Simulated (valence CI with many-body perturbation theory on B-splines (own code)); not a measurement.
## Forbidden lines of Cf XCII

Computed by valence CI with perturbative core correlation (CI+MBPT): five valence electrons over a frozen Dirac-Fock core [He], a basis of 9 s, 9 p, 8 d, 6 f, 3 g, 1 h functions for each j, with the one-electron correlation potential Σ1, the two-electron term Σ2, the three-electron term Σ3, Breit, model QED; selected CI, second order for the rest (own B-spline code, finite nucleus).

No measured spectrum was set against this ion. As an estimate, large intervals hold to a few tenths of a per cent, small ones and those within an open d or f shell to about a per cent. Among the levels kept, up to 1500 cm⁻¹ of a level comes from second order outside the variational space, and about a tenth of that is noise between levels of different J, which matters for small intervals.

Lines 51 to 79 of 79 in falling wavelength, among levels below 189060 × 10³ cm⁻¹, chosen from the decays that carry over 1 % of a level's rate. Wavelengths and rates use the calculated energies. Electric multipoles are in the length gauge, E1 and E2 with the static RPA response of the core. Weak lines are less certain than strong ones. Lines between different terms over intervals too small for the method are left out, as are lines whose strength nearly cancels. The highest levels of a list are the least certain.

Levels are named by their leading jj configuration (3d3/2^4 stands for four electrons in 3d with j = 3/2), which in mixed levels can hold well under half, so a name can repeat and another be missing. Letters in brackets count levels of one name in rising energy.

```
λ vac (nm)                               Upper                       Lower  Type   A (s⁻¹)  Branch %
   0.07274  (2s^2 2p1/2 2p3/2 3p3/2) J=1/2 [b]  (2s^2 2p1/2 2p3/2^2) J=5/2    E2  1.03e+13      18.5
   0.07266  (2s^2 2p1/2 2p3/2 3p3/2) J=1/2 [b]  (2s^2 2p1/2 2p3/2^2) J=3/2    E2  5.44e+12       9.7
   0.07123      (2s 2p1/2^2 2p3/2 3d5/2) J=9/2  (2s 2p1/2^2 2p3/2^2) J=5/2    M2  7.64e+11      52.8
   0.07123      (2s 2p1/2^2 2p3/2 3d5/2) J=9/2  (2s 2p1/2^2 2p3/2^2) J=5/2    E3  5.01e+10       3.5
   0.07104      (2s 2p1/2^2 2p3/2 3p3/2) J=7/2  (2s^2 2p1/2 2p3/2^2) J=3/2    M2  3.22e+11       1.5
   0.07099      (2s^2 2p1/2 2p3/2 3d5/2) J=9/2  (2s^2 2p1/2 2p3/2^2) J=5/2    M2  7.64e+11      47.0
   0.07099      (2s^2 2p1/2 2p3/2 3d5/2) J=9/2  (2s^2 2p1/2 2p3/2^2) J=5/2    E3  5.11e+10       3.1
   0.05537  (2s^2 2p1/2 2p3/2 3p3/2) J=5/2 [a]  (2s^2 2p1/2^2 2p3/2) J=3/2    E2  1.62e+12       4.1
   0.05537  (2s^2 2p1/2 2p3/2 3p3/2) J=5/2 [a]  (2s^2 2p1/2^2 2p3/2) J=3/2    M1  6.71e+11       1.7
   0.05536  (2s^2 2p1/2 2p3/2 3p3/2) J=1/2 [a]  (2s^2 2p1/2^2 2p3/2) J=3/2    E2  3.58e+12       8.6
   0.05536  (2s^2 2p1/2 2p3/2 3p3/2) J=1/2 [a]  (2s^2 2p1/2^2 2p3/2) J=3/2    M1  4.47e+11       1.1
   0.05535  (2s^2 2p1/2 2p3/2 3p3/2) J=3/2 [a]  (2s^2 2p1/2^2 2p3/2) J=3/2    E2  7.06e+12      16.4
   0.05534      (2s^2 2p1/2 2p3/2 3p3/2) J=7/2  (2s^2 2p1/2^2 2p3/2) J=3/2    E2  8.18e+12      18.8
   0.05525  (2s^2 2p1/2 2p3/2 3p3/2) J=3/2 [b]  (2s^2 2p1/2^2 2p3/2) J=3/2    E2  8.45e+11       2.3
   0.05525  (2s^2 2p1/2 2p3/2 3p3/2) J=3/2 [b]  (2s^2 2p1/2^2 2p3/2) J=3/2    M1  7.11e+11       1.9
   0.05523  (2s^2 2p1/2 2p3/2 3p3/2) J=5/2 [b]  (2s^2 2p1/2^2 2p3/2) J=3/2    E2  6.40e+12      15.1
   0.05513  (2s^2 2p1/2 2p3/2 3p3/2) J=1/2 [b]  (2s^2 2p1/2^2 2p3/2) J=3/2    E2  4.50e+12       8.1
   0.05419      (2s 2p1/2^2 2p3/2 3p3/2) J=7/2  (2s^2 2p1/2^2 2p3/2) J=3/2    M2  8.69e+11       4.0
   0.05413          (2s^2 2p1/2^2 4p3/2) J=3/2  (2s^2 2p1/2^2 2p3/2) J=3/2    E2  3.59e+12       2.2
   0.05412      (2s^2 2p1/2 2p3/2 3d5/2) J=9/2  (2s^2 2p1/2^2 2p3/2) J=3/2    E3  1.74e+11      10.7
   0.05382  (2s 2p1/2^2 2p3/2 3d3/2) J=5/2 [a]  (2s^2 2p1/2^2 2p3/2) J=3/2    E2  2.97e+13       5.1
   0.05380      (2s 2p1/2^2 2p3/2 3d3/2) J=7/2  (2s^2 2p1/2^2 2p3/2) J=3/2    E2  4.82e+13      18.5
   0.05362          (2s^2 2p1/2^2 4f5/2) J=5/2  (2s^2 2p1/2^2 2p3/2) J=3/2    E2  2.23e+13       3.6
   0.05350  (2s 2p1/2^2 2p3/2 3d3/2) J=3/2 [b]  (2s^2 2p1/2^2 2p3/2) J=3/2    E2  3.67e+13       3.6
   0.05347  (2s 2p1/2^2 2p3/2 3d3/2) J=5/2 [b]  (2s^2 2p1/2^2 2p3/2) J=3/2    E2  1.23e+13       1.2
   0.05346  (2s 2p1/2^2 2p3/2 3d3/2) J=1/2 [b]  (2s^2 2p1/2^2 2p3/2) J=3/2    E2  5.02e+13       4.3
   0.05343          (2s^2 2p1/2^2 4f7/2) J=7/2  (2s^2 2p1/2^2 2p3/2) J=3/2    E2  4.10e+13       4.2
   0.05294      (2s 2p1/2^2 2p3/2 3d5/2) J=5/2  (2s^2 2p1/2^2 2p3/2) J=3/2    E2  4.45e+13       1.1
   0.05290      (2s 2p1/2^2 2p3/2 3d5/2) J=3/2  (2s^2 2p1/2^2 2p3/2) J=3/2    E2  9.01e+13       2.2
```

The calculation behind this needed 2.4 min on one thread of Arm Neoverse V2. The host was shared, so the time is rough.
